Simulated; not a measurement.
Isolated molecules relaxed with PBE0-D4/def2-TZVP; ΔE leaves out vibrations. CCSD(T)/CBS is the MP2 limit (def2-TZVPP, def2-QZVPP) plus CCSD(T) − MP2 in def2-TZVPP, frozen cores. This one scheme is used for every species. Functionals use def2-TZVPP. One conformer a species, not always the lowest.

Reaction (cleavage of the B–Si bond): `C=C[SiH2]BN` + NH₃ → `NBN` + `C=C[SiH3]`

**Question.** Is it downhill or uphill in electronic energy at CCSD(T)/CBS, and by how much? (Estimate.)

**Answer.** The program gave: Downhill: ΔE = -1.10 eV.

**Question.** What do these levels give: r2SCAN-D4, ωB97X-V, B2PLYP, PBE, r2SCAN, MP2/def2-TZVPP, CCSD/def2-TZVPP, CCSD(T)/def2-TZVPP, HF/def2-QZVPP, HF/CBS(def2), MP2/CBS(def2), CCSD/CBS(def2)? (Estimate.)

**Answer.** Computed: r2SCAN-D4 -1.13, ωB97X-V -1.14, B2PLYP -1.19, PBE -1.05, r2SCAN -1.14, MP2/def2-TZVPP -1.16, CCSD/def2-TZVPP -1.14, CCSD(T)/def2-TZVPP -1.10, HF/def2-QZVPP -1.34, HF/CBS(def2) -1.35, MP2/CBS(def2) -1.16, CCSD/CBS(def2) -1.14 eV.

Largest T1 diagnostic among the species: 0.013.

From PBE to PBE0 (25 % exact exchange), in def2-TZVPP and without D4, ΔE moves by −0.06 eV. The D4 term adds +0.04 eV with B3LYP and +0.03 eV with PBE0; it sums over pairs of atoms, weighted by their polarisabilities, and B3LYP, whose exchange is more repulsive, gets the larger term.

B3LYP here is the variant with VWN-RPA as its local correlation; programs differ in this.

Wall times of runs on species here (4 to 13 atoms): PBE0-D4/def2-TZVPP single point (4 runs), 0.46 to 2.4 s each on 2 to 4 threads; PBE0-D4/def2-TZVP vibrational analysis (3 runs), 7.5 to 71 s each on 2 threads. They ran on AMD EPYC 7R13 or Arm Neoverse V2 (where recorded). Some hosts were shared with other jobs. The program was a development build.
